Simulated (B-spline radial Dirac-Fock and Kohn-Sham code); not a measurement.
Method: relaxed Dirac-Fock hole states (ΔSCF) with Breit and QED corrections and a finite nucleus. Computed with a radial atomic solver. The model has no electron correlation.

Question: Identify the element and charge state from the binding energies below (tabulated ground configuration; the least bound level is included).

```
level  binding energy (eV)
    K             172746.6
   L1              42840.2
 L2,3              36903.9
```

Answer: Db⁹⁶⁺: Z = 105 with 9 electrons, [He] 2s2 2p5. The hydrogen-like estimate √(E/Ry) = 112.7 for the K level lies 7.7 above Z (screening lowers it, relativity raises it); the outermost level, at 36903.9 eV, fixes the charge.

Question: An atom or ion in its tabulated ground configuration has these computed binding energies (the last is its least bound level). Which is it?

| level | binding energy (eV) |
| --- | --- |
| 1s | 80784.0 |
| 2s | 14425.8 |
| 2p1/2 | 13798.5 |
| 4s | 832.0 |
| 5s | 176.8 |
| 5p1/2 | 135.6 |
| 5d | 61.05 |

Answer: Au⁴⁺: Z = 79 with 75 electrons, [Xe] 4f14 5d7. The hydrogen-like estimate √(E/Ry) = 77.1 for the K level lies 1.9 below Z (screening lowers it, relativity raises it); the outermost level, at 61.05 eV, fixes the charge.

Question: An atom or ion in its tabulated ground configuration has these computed binding energies (the last is its least bound level). Which is it?

| level | binding energy (eV) |
| --- | --- |
| 1s | 48614.9 |
| 2p1/2 | 7716.0 |
| 3s | 1906.1 |
| 3p1/2 | 1716.8 |
| 3p3/2 | 1584.0 |
| 4p1/2 | 394.4 |
| 4f | 94.49 |

Answer: Eu⁶⁺: Z = 63 with 57 electrons, [Kr] 4d10 4f5 5s2 5p4. The hydrogen-like estimate √(E/Ry) = 59.8 for the K level lies 3.2 below Z (screening lowers it, relativity raises it); the outermost level, at 94.49 eV, fixes the charge.

Question: Identify the element and charge state from the binding energies below (tabulated ground configuration; the least bound level is included).

| level | binding energy (eV) |
| --- | --- |
| 1s | 19252.0 |
| 2s | 2962.9 |
| 2p1/2 | 2726.4 |
| 3p1/2 | 629.2 |
| 3d3/2 | 456.0 |
| 3d5/2 | 453.1 |
| 4s | 267.2 |

Answer: Nb¹²⁺: Z = 41 with 29 electrons, [Ar] 3d10 4s1. The hydrogen-like estimate √(E/Ry) = 37.6 for the K level lies 3.4 below Z (screening lowers it, relativity raises it); the outermost level, at 267.2 eV, fixes the charge.

Question: An atom or ion in its tabulated ground configuration has these computed binding energies (the last is its least bound level). Which is it?

```
level  binding energy (eV)
   2s               9211.5
   3s               2691.7
3p3/2               2352.7
3d5/2               1993.9
   4s               1099.6
4p3/2                975.7
   4d                846.2
```

Answer: Gd²⁵⁺: Z = 64 with 39 electrons, [Kr] 4d3.
